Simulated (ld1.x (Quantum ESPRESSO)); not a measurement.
Pseudopotential generation for Pu: TM, BLYP, scalar-relativistic.

Pu, norm-conserving Troullier–Martins (Kleinman–Bylander form), made with ld1.x (Quantum ESPRESSO) 7.5 (BLYP, scalar-relativistic). Core [Rn], reference 5f6 6d1 7s1 7p0. Waves: 7p (bound, empty): rc 4.20 bohr; 6d (bound): rc 2.75 bohr; 5f (bound): rc 1.85 bohr; 7s (bound): rc 2.85 bohr. Local part: the s channel. Core correction: Bessel-smoothed model core inside 1.70 bohr.

All-electron outer shells of the reference configuration (BLYP, scalar-relativistic, ld1.x):

| shell | level (eV) | outermost node (bohr) | outermost maximum (bohr) |
| --- | --- | --- | --- |
| 6s | -48.37 | 0.75 | 1.29 |
| 6p | -21.74 | 0.85 | 1.56 |
| 7s | -3.64 | 1.70 | 3.47 |
| 5f | -1.35 | 0.42 | 0.99 |
| 6d | -1.03 | 1.03 | 2.54 |
| 7p | -0.89 | 2.20 | 5.44 |

Problem. Estimate the cutoffs (Ry, on a coarse ladder) from which the occupation-weighted sum of valence levels, in a spherical-Bessel basis at the reference potential, stays within 10 and 1 mRy of its value at 400 Ry.

Solution. 90 Ry and 110 Ry.

Problem. What does a ghost test show?

Solution. No extra level below or beside the all-electron valence levels (p, d, f, s tested).

Problem. Which valence shell sets the plane-wave cutoff?

Solution. 5f: its level needs 100 Ry to come within 1 mRy, against 10 Ry for 7s.

Problem. Tests: 5f6 6d0 7s2 7p0; 5f6 6d0 7s1 7p0; 5f6 6d0 7s0 7p0; 5f5 6d1 7s2 7p0; 5f5 6d0 7s0 7p0; 5f6 6d0 7s0 7p1; 5f4 6d0 7s0 7p0. Which has the largest error in its energy relative to the reference configuration, and how large is it?

Solution. 5f4 6d0 7s0 7p0, with -4882 meV (all-electron minus pseudo) on +72.45 eV.

Cost: the calculation behind this took 4.1 s on one thread (processor not recorded).
